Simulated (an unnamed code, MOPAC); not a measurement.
System: C3H9S (charge +1, singlet). SMILES: C(C[SH2+])C

Atoms: C1, C2, C3, S4, H5, H6, H7, H8, H9, H10, H11, H12, H13. Bonds: C1-C2, C1-H5, C1-H6, C1-H7, C2-C3, C2-H8, C2-H9, C3-S4, C3-H10, C3-H11, S4-H12, S4-H13.

Bond lengths (Å) and angles (degrees) optimised at AM1 with MOPAC; PM6 with MOPAC; HF/3-21G with the unnamed code; PBE/6-31G* with the unnamed code, each started from the B3LYP-D3(BJ)/def2-TZVP structure (unnamed code) of the last column. A row stands for all coordinates that are equal there; 13 of 29 kinds are shown. 6-31G* holds six Cartesian d functions. No wavenumbers were computed at PBE/6-31G*, so these may be saddle points.

```csv
coordinate,AM1,PM6,HF/3-21G,PBE/6-31G*,B3LYP-D3(BJ)/def2-TZVP
C1-C2,1.510,1.525,1.550,1.539,1.530
C1-H5,1.117 to 1.126,1.098 to 1.122,1.077 to 1.083,1.103,1.091
C1-H6,1.119,1.103,1.082,1.101,1.089
C2-C3,1.511,1.535,1.525,1.528,1.523
C2-H8,1.123,1.111,1.083,1.105,1.093
C2-H9,1.124,1.113,1.082,1.105,1.092
C3-S4,1.766,1.778,1.990,1.879,1.855
C3-H10,1.120,1.116,1.077,1.101,1.088
C1-C2-C3,110.3,110.4,108.0,109.1,109.7
C2-C3-S4,109.4,109.0,108.3,109.9,109.5
C2-C1-H5,111.0,112.8,111.1,111.6,111.3
C2-C1-H6,109.4,110.8,109.0,109.2,109.6
C2-C1-H7,110.9,112.8,111.2,111.7,111.4
```

A range marks coordinates that this level makes unequal.

Mean signed difference of all 12 bond lengths from B3LYP-D3(BJ)/def2-TZVP: AM1 0.003 Å, PM6 0.003 Å, HF/3-21G 0.007 Å, PBE/6-31G* 0.013 Å.
